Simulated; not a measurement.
A set of 12 reactions (bond dissociation), with CCSD(T)/CBS values in kJ/mol:

| reaction | ΔE |
| --- | --- |
| `BOCC` → `[BH2]`• + `CC[O]`• | 622.6 |
| `CC(F)(F)CC(F)F` → `C[C](F)F`• + `[CH2]C(F)F`• | 423.0 |
| `N[SiH2][Si](N)(Cl)Cl` → `N[Si](Cl)Cl`• + `N[SiH2]`• | 332.6 |
| `COB[SiH3]` → `[BH]OC`• + `[SiH3]`• | 372.5 |
| `CSCS[SiH3]` → `[CH2]SC`• + `[SiH3][S]`• | 300.8 |
| `O[SiH](Cl)Br` → H• + `O[Si](Cl)Br`• | 415.9 |
| `C[CH2][In]([NH2])[SH]` → `C[CH2][In][NH2]`• + `[SH]`• | 340.4 |
| `[OH][Al]([OH])[SeH]` → `[OH][Al][OH]`• + `[SeH]`• | 378.7 |
| `[OH][InH][SH]` → H• + `[OH][In][SH]`• | 306.9 |
| `C[SiH2][Te]B(O)O` → `C[SiH2]`• + `OB(O)[Te]`• | 317.4 |
| `CBO[SiH](O)F` → `CB[O]`• + `O[SiH]F`• | 531.0 |
| `O[SiH2]B(F)Br` → `F[B]Br`• + `O[SiH2]`• | 377.5 |

Isolated molecules relaxed with PBE0-D4/def2-TZVP; ΔE leaves out vibrations. CCSD(T)/CBS is the MP2 limit (def2-TZVPP, def2-QZVPP) plus CCSD(T) − MP2 in def2-TZVPP, frozen cores. This one scheme is used for every species, atoms too. DFT in def2-TZVPP. No spin–orbit coupling; open shells (•) take unrestricted orbitals. Elements past krypton have def2 core potentials. Bonds to Br, In, Se, Te are less sure, by a few kJ/mol each and by 10 to 20 or more in all where they break to atoms, as the def2 sets lack core-valence functions. Scalar relativity is left out up to krypton. One conformer a species, not always the lowest.

(1) Give the mean, mean absolute and largest difference (level minus CCSD(T)/CBS, kJ/mol) for: PBE-D4, r2SCAN-D4, PBE0-D4, ωB97X-V, ωB97M-V, PBE, PBE0, HF/def2-TZVPP, CCSD(T)/def2-TZVPP, HF/def2-QZVPP, MP2/def2-QZVPP, HF/CBS(def2), MP2/CBS(def2), CCSD/CBS(def2). (Best estimate.)

The largest T1 diagnostic in the set is 0.032, for `CB[O]`• (customary mark 0.045).

CCSD(T)/CBS is a level of theory with its own doubt, and the functionals carry their triple-zeta basis error, so these figures describe this set and don't rank the functionals.

Answers

(1) The calculation gave: 
```tsv
level	mean	mean absolute	largest
PBE-D4	-27.0	27.0	-71.3
r2SCAN-D4	-32.8	32.8	-55.2
PBE0-D4	-21.8	21.8	-43.4
ωB97X-V	-5.9	7.0	-19.6
ωB97M-V	-4.5	5.7	-15.2
PBE	-34.9	34.9	-79.8
PBE0	-28.8	28.8	-50.8
HF/def2-TZVPP	-114.1	114.1	-162.4
CCSD(T)/def2-TZVPP	-11.8	11.8	-20.3
HF/def2-QZVPP	-115.0	115.0	-161.6
MP2/def2-QZVPP	8.3	13.8	40.7
HF/CBS(def2)	-115.1	115.1	-161.4
MP2/CBS(def2)	13.7	16.8	46.3
CCSD/CBS(def2)	-7.3	7.5	-15.2
```

Wall-clock times of runs on species here (2 to 14 atoms): PBE-D4/def2-TZVPP single point (34 runs), 0.55 to 18 s each on 2 to 4 threads, plus one NVIDIA H100 GPU for 4 of the runs; wB97X-V/def2-TZVPP single point (34 runs), 1.3 to 35 s each on 2 to 4 threads, plus one NVIDIA H100 GPU for 4 of the runs; MP2/def2-QZVPP single point (24 runs), 3.4 to 45 s each on 2 to 4 threads, plus one NVIDIA H100 GPU for 5 of the runs; PBE0-D4/def2-TZVP vibrational analysis (27 runs), 1.7 s to 3.4 min each on 2 to 4 threads, plus one NVIDIA H100 GPU for one of the runs. They ran on various AMD EPYC, Arm Neoverse and Intel Xeon processors (where recorded). Some hosts and some GPUs were shared, so the times are rough. The program was a development build.
